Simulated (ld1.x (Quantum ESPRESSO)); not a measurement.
# copper TM: all-electron and pseudo phase curves

ld1.x (Quantum ESPRESSO) 7.5 input, shortened:

```
&input
   title='Cu', zed=29., rel=2, dft='PBE', iswitch=3,
   config='[Ar] 3d10 4s1 4p0', rel_dist='average'
 /
 &inputp
   pseudotype=2, tm=.true., lloc=1,
   nlcc=.false.
 /
3
3S  1  0   2.00   0.00  0.95  0.95  0.0
3D  3  2  10.00   0.00  0.80  0.80  0.0
3P  2  1   6.00   0.00  0.75  0.75  0.0
 &test
   configts(1)='3s2 3p6 3d10 4s1 4p0'
 /
```

Open shells are filled in proportion to 2j + 1 (rel_dist='average').

Occupied shells without a wave of their own: 4s. They enter only through the test configuration that unscreens the potential.

The phase is arctan(r·u′/u) with u = r·R(r), unwrapped; energies in Ry, scanned from -10 to 5 Ry. A pole is an energy at which the radial function vanishes at the test radius. The pseudo phase is shifted by a multiple of π to meet the all-electron one at the reference energy, and phase errors are pseudo minus all-electron; the curves can meet again beyond the range given. Levels narrower than the energy grid can be missing from the lists of poles.

Problem. For each channel, where are the poles, and over which energies does the pseudopotential scatter like the atom?

Solution.

```tsv
channel	radius (bohr)	reference energy (Ry)	poles, all-electron	poles, pseudo	unbroken range about the reference energy with phases within 0.05 rad	phase error 1 Ry above the reference energy (rad)
s	1.05	-8.43	-5.02	-5.07	below 4.6	-0.001
p1/2	1.05	-5.43	-1.81	-1.59	not even at the reference energy	+0.030
p3/2	1.05	-5.24	-1.47	-1.59	above -6.6	-0.015
d3/2	1.05	-0.38	3.40	3.43	the whole range	+0.001
d5/2	1.05	-0.36	3.45	3.49	the whole range	+0.001
```

A Bessel basis up to 400 Ry misses an occupied level by 2.41 Ry, so cutoffs and ghosts were not judged. The potential misses its own reference levels by up to 1.7 eV, so it is not fit for use.

Phases in the d5/2 channel:

| E (Ry) | all-electron | pseudo |
| --- | --- | --- |
| -10.00 | 1.257 | 1.257 |
| -9.76 | 1.252 | 1.252 |
| -9.52 | 1.247 | 1.248 |
| -9.28 | 1.242 | 1.243 |
| -9.04 | 1.237 | 1.237 |
| -8.80 | 1.231 | 1.232 |
| -8.56 | 1.226 | 1.226 |
| -8.32 | 1.219 | 1.220 |
| -8.08 | 1.213 | 1.213 |
| -7.84 | 1.206 | 1.206 |
| -7.60 | 1.199 | 1.199 |
| -7.36 | 1.191 | 1.191 |
| -7.12 | 1.182 | 1.183 |
| -6.88 | 1.173 | 1.174 |
| -6.64 | 1.164 | 1.165 |
| -6.40 | 1.154 | 1.154 |
| -6.16 | 1.143 | 1.143 |
| -5.92 | 1.131 | 1.131 |
| -5.68 | 1.117 | 1.118 |
| -5.44 | 1.103 | 1.104 |
| -5.20 | 1.087 | 1.088 |
| -4.96 | 1.070 | 1.071 |
| -4.72 | 1.051 | 1.052 |
| -4.48 | 1.030 | 1.030 |
| -4.24 | 1.006 | 1.006 |
| -4.00 | 0.978 | 0.979 |
| -3.76 | 0.948 | 0.948 |
| -3.52 | 0.912 | 0.913 |
| -3.28 | 0.871 | 0.872 |
| -3.04 | 0.823 | 0.824 |
| -2.80 | 0.766 | 0.767 |
| -2.56 | 0.699 | 0.700 |
| -2.32 | 0.618 | 0.619 |
| -2.08 | 0.519 | 0.520 |
| -1.84 | 0.401 | 0.402 |
| -1.60 | 0.259 | 0.259 |
| -1.36 | 0.093 | 0.093 |
| -1.12 | -0.093 | -0.093 |
| -0.88 | -0.288 | -0.288 |
| -0.64 | -0.479 | -0.480 |
| -0.40 | -0.654 | -0.654 |
| -0.16 | -0.806 | -0.806 |
| 0.08 | -0.934 | -0.933 |
| 0.32 | -1.040 | -1.039 |
| 0.56 | -1.128 | -1.127 |
| 0.80 | -1.201 | -1.200 |
| 1.04 | -1.262 | -1.261 |
| 1.28 | -1.314 | -1.313 |
| 1.52 | -1.358 | -1.357 |
| 1.76 | -1.397 | -1.395 |
| 2.00 | -1.431 | -1.429 |
| 2.24 | -1.460 | -1.459 |
| 2.48 | -1.487 | -1.485 |
| 2.72 | -1.511 | -1.509 |
| 2.96 | -1.532 | -1.530 |
| 3.20 | -1.552 | -1.550 |
| 3.44 | -1.570 | -1.567 |
| 3.68 | -1.587 | -1.584 |
| 3.92 | -1.603 | -1.600 |
| 4.16 | -1.617 | -1.614 |
| 4.40 | -1.631 | -1.628 |
| 4.64 | -1.644 | -1.641 |
| 4.88 | -1.657 | -1.653 |

Run time: the calculation behind this took 1.9 s (wall time) on one thread (processor not recorded).
